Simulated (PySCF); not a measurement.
## Correlation energy of S- (sulfur, charge -1)

[Ne] 3s2 3p5, 2P determinant. Computed with PySCF 2.14 in dyall-acv3z (19s12p6d4f, 113 functions), with the non-relativistic Hamiltonian (point nucleus). Frozen: 1s2; 15 electrons correlated; the 18 highest virtual orbitals of each spin left out.

```
  level  correlation energy (mhartree)
   CCSD                        -487.44
    (T)                         -11.46
CCSD(T)                        -498.90
```

Diagnostics: T1 = 0.0078, D1 = 0.0299, largest double amplitude 0.037.

**Question.** Is a single reference adequate?

**Answer.** Yes: T1 lies below 0.03 and no double amplitude reaches 0.07.
